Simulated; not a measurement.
ZnEt2 (C4H10Zn), relaxed as a singlet with RKS PBE-D4/def2-SVP, starting from the GFN2-xTB geometry. Force threshold 0.02 eV/Å.

Another isomer (singlet) lies 0.23 eV lower at PBE0-D4/def2-TZVP; other spin states weren't run for this one.

Start:

```csv
atom,x (Å),y (Å),z (Å)
C1,-0.0430,0.2816,-2.0536
C2,0.2621,-1.0032,-2.8259
C3,0.0348,-0.2884,2.0606
C4,-0.2553,1.0077,2.8196
Zn5,-0.0056,-0.0101,0.0025
H6,0.6833,1.0419,-2.3467
H7,-1.0188,0.6528,-2.3718
H8,0.2357,-0.8182,-3.9023
H9,1.2514,-1.3876,-2.5811
H10,-0.4682,-1.7811,-2.6065
H11,1.0079,-0.6660,2.3796
H12,-0.6974,-1.0387,2.3637
H13,-0.2275,0.8338,3.8979
H14,0.4819,1.7760,2.5902
H15,-1.2414,1.3995,2.5738
```

```json
{"step": "1", "energy (eV)": "-52706.9148", "largest force component (eV/Å)": "1.254", "SCF passes": "19"}
{"step": "2", "energy (eV)": "-52707.1350", "largest force component (eV/Å)": "0.624", "SCF passes": "19"}
{"step": "3", "energy (eV)": "-52707.1613", "largest force component (eV/Å)": "0.038", "SCF passes": "20"}
{"step": "4", "energy (eV)": "-52707.1618", "largest force component (eV/Å)": "0.010", "SCF passes": "20"}
```

Force components are those of the run's own axes.

End:

```xyz
15

C    -0.037    0.248   -1.946
C     0.263   -1.007   -2.779
C     0.029   -0.253    1.949
C    -0.255    1.010    2.776
Zn   -0.004   -0.005    0.001
H     0.689    1.056   -2.194
H    -1.035    0.660   -2.217
H     0.231   -0.807   -3.873
H     1.269   -1.424   -2.562
H    -0.467   -1.822   -2.586
H     1.023   -0.675    2.220
H    -0.706   -1.051    2.202
H    -0.225    0.816    3.872
H     0.483    1.816    2.578
H    -1.258    1.437    2.559
```

By distances, no bond broke or formed. The bond that changes most is C3–Zn5, from 2.08 to 1.96 Å (atoms count from 1).

No frequencies were taken in this run, so the end may be a saddle point.

Run time 3.8 s (4 threads of AMD EPYC 7B13 on a shared host).
